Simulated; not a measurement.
The gradient vanishes at this geometry of SiCH4 (point group Cs).

```xyz
6

Si     0.0002    -0.5739    -1.3412
C      0.0000    -0.0957     0.5085
H     -0.0002     0.8654    -1.9002
H      0.0000     0.9702     0.7643
H      0.8708    -0.5831     0.9844
H     -0.8709    -0.5830     0.9841
```
Charge 0, spin multiplicity 1.

Q: Is this stationary point a minimum or a saddle point for PBE-D3(BJ)/def2-TZVP, restricted? Give the evidence from the Hessian.

A: First-order saddle, 227i cm⁻¹. Harmonic wavenumbers (cm⁻¹): 227i, 584, 602, 674, 874, 1198 (the lowest ones). The lowest imaginary mode moves mainly H3, H5, H6. Stepping along it and relaxing lowers the energy by 4.42 kJ/mol: the network is kept, and the end is three-dimensional, 5 bonds (1 C with 4 neighbours, 1 Si with 2 neighbours), SMILES C[SiH] (that point against this one: another conformation, H–C–Si–H torsions 58/180° against 0/124°), and the point group is then Cs (minimum). The finite-difference Hessian keeps the D3 coordination weights fixed. Another start of this set ends 14.29 kJ/mol lower than the final point (C=[SiH2]; C2v).
